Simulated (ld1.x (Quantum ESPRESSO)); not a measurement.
**Configuration tests for Np (TM)**

ld1.x (Quantum ESPRESSO) 7.5 input, shortened:

```
&input
   title='Np', zed=93., rel=2, dft='BP', iswitch=3,
   config='[Rn] 5f4 6d1.5 7s1.5 7p0', rel_dist='average'
 /
 &inputp
   pseudotype=2, tm=.true., lloc=-1, rcloc=2.35,
   nlcc=.true., rcore=0.75
 /
4
6S  1  0   2.00   0.00  1.90  1.90  0.0
6P  2  1   6.00   0.00  2.85  2.85  0.0
6D  3  2   1.50   0.00  3.05  3.05  0.0
5F  4  3   4.00   0.00  1.10  1.10  0.0
 &test
   configts(1)='5f4 6s2 6p6 6d1.5 7s1.5 7p0'
 /
```

Open shells are filled in proportion to 2j + 1 (rel_dist='average').

Occupied shells without a wave of their own: 7s. They enter only through the test configuration that unscreens the potential, and ld1.x also counts them in the model core charge.

Energies are relative to the spin-unpolarised reference configuration 5f4 6s2 6p6 6d1.5 7s1.5 7p0; without spin polarisation the order of configurations can differ from experiment.

ld1.x takes every shell without a wave as core, so the model core holds the 7s electrons as well and exchange and correlation see them twice. This cancels in the reference configuration, but the file is broken for other ones, and its errors say nothing about a proper core correction.

```
  valence configuration  charge  ΔE all-electron (eV)  error AE − PS (meV)
5f4 6s2 6p6 6d1 7s2 7p0       0                -1.043                  -98
5f4 6s2 6p6 6d1 7s1 7p0      +1                 5.960                  +49
5f4 6s2 6p6 6d1 7s0 7p0      +2                18.373                  +39
5f4 6s2 6p6 6d2 7s1 7p0       0                 1.077                  +86
5f3 6s2 6p6 6d2 7s1 7p0      +1                 9.417                  +46
5f3 6s2 6p6 6d1 7s2 7p0      +1                 8.441                 -192
5f5 6s2 6p6 6d0 7s2 7p0       0                -1.820                 -136
```

Levels in the configuration 5f5 6s2 6p6 6d0 7s2 7p0:

```csv
level,all-electron (eV),pseudo (eV)
5f j=5/2,-1.948,-1.939
5f j=7/2,-1.075,-1.079
6s j=1/2,-47.108,-47.145
6p j=1/2,-28.964,-28.949
6p j=3/2,-19.783,-19.816
7s j=1/2,-4.010,-3.888
```

An occupied level of the Bessel-basis test differs from the generator's by 0.06 Ry, so cutoffs and ghosts were not judged.

Timing: the calculation behind this took 2.9 s of wall time on one thread (processor not recorded).
